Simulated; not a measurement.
Values are calculated unless marked as measured or tabulated.
Q: Bk VI, configuration [Rn] 5f6 (the NIST ground configuration). Code: a radial shooting solver on a logarithmic mesh with Libxc functionals. Model: scalar-relativistic Kohn-Sham, BLYP, spin-polarised, spherical densities, finite nucleus; open shells are filled with parallel spins first (spin-orbit coupling, left out, can overturn this in heavy ions); Fermi nuclear charge, rms radius 5.82 fm (estimated from 0.836 A^(1/3) + 0.57 fm). Some entries of the table are withheld. Estimate them.

orbital  occ.  eigenvalue (hartree)  <r> (bohr)
1s down     1             -4855.814     0.01260
1s up       1             -4855.814     0.01260
2s up       1             -928.8324     0.05284
2s down     1             -928.8314     0.05284
2p up       3             -757.3504     0.04999
2p down     3             -757.3494     0.04999
3s up       1             -240.2873      0.1365
3s down     1             -240.2555      0.1365
3p up       3             -193.2624      0.1419
3p down     3             -193.2288      0.1419
3d up       5             -155.6366      0.1295
3d down     5             -155.6102      0.1295
4s up       1             -64.84517      0.2939
4s down     1             -64.82472      0.2939
4p up       3             -49.50878      0.3188
4p down     3             -49.49173      0.3188
4d up       5             -35.19530      0.3298
4d down     5             -35.17626      0.3298
4f up       7             -20.45340      0.3214
4f down     7             -20.42294      0.3213
5s up       1             -16.59489      0.6010
5s down     1             -16.49539      0.5995
5p up       3             -11.72514      0.6783
5p down     3             -11.59827      0.6765
5d up       5              -6.88984         (1)
5d down     5              -6.74263         (2)
6s up       1              -4.21069       1.272
6s down     1              -4.08726       1.284
6p up       3              -2.93647         (3)
6p down     3              -2.84729         (4)
5f up       6              -2.42393         (5)
5f down     0              -2.28005         (6)

A: 
(1) 5d up <r> (bohr): 0.7828
(2) 5d down <r> (bohr): 0.7812
(3) 6p up <r> (bohr): 1.527
(4) 6p down <r> (bohr): 1.549
(5) 5f up <r> (bohr): 1.068
(6) 5f down <r> (bohr): 1.084

Run time: the run behind this needed 0.36 s on one thread (processor not recorded).
